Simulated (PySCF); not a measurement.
Stepwise substitution at one centre (Ga F-SiH3). Gas-phase values, no solvent. Strings in code marks are SMILES.

The HOMO–LUMO gap from two functionals at the same geometries (r2SCAN-D4/def2-TZVP), both in PySCF: PBE-D3(BJ)/def2-TZVP and r2SCAN-D4/def2-TZVP. 

| species | PBE-D3(BJ)/def2-TZVP (eV) |
|---|---|
| 0 of 3 F replaced by SiH3 (`[F][Ga]([F])[F]`) | 6.29 |
| 1 of 3 F replaced by SiH3 (`[F][Ga]([F])[SiH3]`) | 5.28 |
| 2 of 3 F replaced by SiH3 (`[F][Ga]([SiH3])[SiH3]`) | 3.43 |
| 3 of 3 F replaced by SiH3 (`[Ga]([SiH3])([SiH3])[SiH3]`) | 2.92 |

Q: What does r2SCAN-D4/def2-TZVP give for each?

A: 
- 0 of 3 F replaced by SiH3 (`[F][Ga]([F])[F]`): 7.13
- 1 of 3 F replaced by SiH3 (`[F][Ga]([F])[SiH3]`): 5.77
- 2 of 3 F replaced by SiH3 (`[F][Ga]([SiH3])[SiH3]`): 3.80
- 3 of 3 F replaced by SiH3 (`[Ga]([SiH3])([SiH3])[SiH3]`): 3.27
Over these four rows, the whole series, PBE minus r2SCAN-D4: mean -0.51 eV, from -0.85 eV to -0.34 eV.
